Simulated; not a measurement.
The gradient vanishes at this geometry of tetrasilane (point group Cs).

```xyz
14

Si     1.9585    -1.8343     1.3450
Si     0.9206     0.1747     0.7064
Si    -0.9296    -0.1871    -0.6969
Si    -1.9495     1.8414    -1.3479
H      3.1322    -1.5773     2.2385
H      0.9845    -2.7047     2.0757
H      2.4349    -2.5694     0.1315
H      1.9108     1.0441    -0.0106
H      0.4681     0.9180     1.9283
H     -1.9268    -1.0485     0.0189
H     -0.4793    -0.9396    -1.9134
H     -1.9316     1.9841    -2.8376
H     -3.3706     1.8897    -0.8807
H     -1.2225     3.0088    -0.7571
```
Charge 0, spin multiplicity 1.

Task: A frequency calculation with PBE/def2-TZVP, restricted follows. What does it show?

Result: First-order saddle, 97i cm⁻¹. Modes (cm⁻¹): 97i, 33, 60, 92, 114, 284, 342, 359, 415, 432, 454, 459, 518, 538, 628, 636, 698, 724, 834, 843, 883, 890, 905, 906, 908, 910, 2134, 2136, 2141, 2150, 2150, 2153, 2164, 2165, 2167, 2169. The lowest imaginary mode moves mainly H12, H13, H14. Stepping along it and relaxing lowers the energy by 0.92 kcal/mol: the bonds are kept (that point against this one: another conformation, H–Si–Si–Si torsions 59/60° against 1/58/59/60°), and the point group is then C2h (minimum).
